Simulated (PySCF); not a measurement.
Work out the structure from these simulated measurements.

Formula: C3HClF2O.

| Quantity | Value |
| --- | --- |
| Dipole | 1.87 D [PBE0/pcSseg-1] |
| Rotational structure | rotational constants A, B, C: 3.595, 1.437, 1.276 GHz [GFN2-xTB] |
| 1H NMR | chemical shifts (computed TMS as zero) by class: 4.10 (1 H) ppm [GIAO PBE0/pcSseg-1] |
| NMR, other nuclei | isotropic shieldings of nuclei other than C and H, by class: -73 (1 O), 216 (2 F), 484 (1 Cl) ppm [GIAO PBE0/pcSseg-1] |
| 13C NMR | chemical shifts (computed TMS as zero) by class: 196.2 (1 C), 141.3 (1 C), 35.6 (1 C) ppm [GIAO PBE0/pcSseg-1] |

Gas-phase values; electronic properties from PySCF, density fitting. Levels stand in brackets. The structure is a single GFN2-xTB conformer in the gas phase; no vibrational or solvent corrections. Each NMR value is the plain mean over a class of atoms that symmetry, rotation or inversion makes alike.

Task: Propose a structure and show how it fits.

Result: Numbering: `[O:1]=[C:2]=[CH:3][C:4]([F:5])([F:6])[Cl:7]`. Its formula, C3HClF2O, gives 2 degrees of unsaturation: 0 rings and 2 π bonds in the structure found. 3 carbons fall into 3 classes; from least to most shielded: central carbon of a ketene [C2] (196.2 ppm), CF2 carbon [C4] (141.3 ppm), outer carbon of cumulated double bonds [C3] (35.6 ppm). The one hydrogen (4.10 ppm): hydrogen on carbon. The other shieldings belong to: -73 ppm, oxygen bonded to C [O1]; 216 ppm, fluorine of a CF2 group [F5/F6]; 484 ppm, chlorine on a fluorinated carbon [Cl7]. The optimised geometry has point group C1 and is an asymmetric top. Structure: `O=C=CC(F)(F)Cl`. The assignments are read from this structure; whether some other isomer fits the data as well wasn't checked.

The values belong to the conformer `[O:1]=[C:2]=[CH:3][C:4]([F:5])([F:6])[Cl:7]`: C2–C3–C4–F5 -142°.

Cost: the PBE0/pcSseg-1 NMR shielding run behind this (8 atoms in its input) took 9.6 s of wall time on one thread (processor not recorded).
